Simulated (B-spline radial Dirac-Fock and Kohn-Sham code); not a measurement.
Rf⁷⁵⁺: K-LL lines in intermediate coupling

System: Rf⁷⁵⁺, [Ar] 3d10 4s1 (predicted ground configuration).

Input of the calculation (task.json; shells as n, l, electrons):

```json
{"items": [{
  "Z": 104,
  "q": 75,
  "cfg": [[1, 0, 2], [2, 0, 2], [2, 1, 6], [3, 0, 2], [3, 1, 6], [3, 2, 10], [4, 0, 1]],
  "A": 267,
  "rrms": 5.9532,
  "do": ["binding", "quiet", "double"]
}]}
```

Run with: `python xray_run.py task.json out`

Method: relaxed Dirac-Fock hole states (ΔSCF) with Breit and QED corrections and a finite nucleus. Computed with an atomic code on a B-spline grid. The two-hole levels come from diagonalising the Coulomb interaction among the jj configurations; intensities are independent-particle Coulomb rates. Kinetic energies are from the vacuum level. Correlation energy is missing from these numbers. Open outer shells are spectators and are not coupled to the holes. The rates lack the Breit term, which in heavy atoms raises K-L1L1 and K-L1L2. Labels follow the leading weight; the literature often keeps the label of the LS limit.

```
kinetic energy (eV)  J  leading jj holes (weight)  leading LS term (weight)
            89128.8  0                L1L1 (1.00)                ¹S0 (1.00)
            90100.2  1                L1L2 (1.00)                ³P1 (0.65)
            90163.5  0                L1L2 (1.00)                ³P0 (1.00)
            90931.3  0                L2L2 (1.00)                ³P0 (0.66)
            97249.8  1                L1L3 (1.00)                ¹P1 (0.65)
            97380.7  2                L1L3 (1.00)                ³P2 (1.00)
            98210.5  2                L2L3 (1.00)                ¹D2 (0.67)
            98246.3  1                L2L3 (1.00)                ³P1 (1.00)
           105350.6  0                L3L3 (1.00)                ¹S0 (0.66)
           105427.2  2                L3L3 (1.00)                ³P2 (0.67)
```

The intensity is shared as follows: 90100.2 eV 29.0 %, 98210.5 eV 24.9 %, 89128.8 eV 19.1 %, 97249.8 eV 8.8 %, 90163.5 eV 6.1 %, 105427.2 eV 6.0 %, 97380.7 eV 3.1 %, 90931.3 eV 2.2 %, 105350.6 eV 0.5 %, 98246.3 eV 0.3 %.

The strongest line, by its leading LS label ³P1, lies at 90100.2 eV. The mean weight of the leading component is 1.00 in jj and 0.80 in LS coupling, so jj labels describe these levels better.
